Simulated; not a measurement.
Tb IV, 62 electrons, occupied as [Xe] 4f8. Method: Dirac Kohn-Sham, Wu-Cohen GGA, spin-unpolarised, spherical densities, finite nucleus; open shells are shared between the two j in proportion to 2j + 1; Fermi nuclear charge, rms radius 5.06 fm; computed with a radial shooting solver on a logarithmic mesh with Libxc functionals.

Unscreened Slater integrals over Kohn-Sham orbitals (cm^-1). Large and small components are both included. Empty in this configuration: 5d3/2.

\begin{tabular}{lr}
integral & value \\ \hline
F0(4f7/2,4f7/2) & 245600 \\
F2(4f7/2,4f7/2) & 115220 \\
F4(4f7/2,4f7/2) & 71978 \\
F6(4f7/2,4f7/2) & 51695 \\
F0(4f7/2,4f5/2) & 247210 \\
F2(4f7/2,4f5/2) & 116030 \\
F4(4f7/2,4f5/2) & 72502 \\
G2(4f7/2,4f5/2) & 115760 \\
G4(4f7/2,4f5/2) & 72343 \\
G6(4f7/2,4f5/2) & 51963 \\
F0(4f7/2,5p3/2) & 154840 \\
F2(4f7/2,5p3/2) & 53258 \\
G2(4f7/2,5p3/2) & 27782 \\
G4(4f7/2,5p3/2) & 21448 \\
F0(4f7/2,5p1/2) & 162390 \\
G4(4f7/2,5p1/2) & 24561 \\
F0(4f7/2,5d3/2) & 118780 \\
F2(4f7/2,5d3/2) & 31278 \\
G3(4f7/2,5d3/2) & 12520 \\
G5(4f7/2,5d3/2) & 9479.3 \\
F0(4f5/2,4f5/2) & 248840 \\
F2(4f5/2,4f5/2) & 116870 \\
F4(4f5/2,4f5/2) & 73045 \\
F0(4f5/2,5p3/2) & 155230 \\
F2(4f5/2,5p3/2) & 52868 \\
G2(4f5/2,5p3/2) & 27160 \\
G4(4f5/2,5p3/2) & 21041 \\
F0(4f5/2,5p1/2) & 162840 \\
G2(4f5/2,5p1/2) & 31561 \\
F0(4f5/2,5d3/2) & 118970 \\
F2(4f5/2,5d3/2) & 30917 \\
G1(4f5/2,5d3/2) & 15235 \\
G3(4f5/2,5d3/2) & 12198 \\
F0(5p3/2,5p3/2) & 129190 \\
F2(5p3/2,5p3/2) & 69846 \\
F0(5p3/2,5p1/2) & 132860 \\
G2(5p3/2,5p1/2) & 71033 \\
F0(5p3/2,5d3/2) & 106970 \\
F2(5p3/2,5d3/2) & 52982 \\
G1(5p3/2,5d3/2) & 63414 \\
G3(5p3/2,5d3/2) & 39215 \\
F0(5p1/2,5p1/2) & 136980 \\
F0(5p1/2,5d3/2) & 108790 \\
G1(5p1/2,5d3/2) & 59652 \\
F0(5d3/2,5d3/2) & 93935 \\
F2(5d3/2,5d3/2) & 49471 \\
\end{tabular}

Run time: the run behind this took 0.18 s of wall time on one thread (processor not recorded).
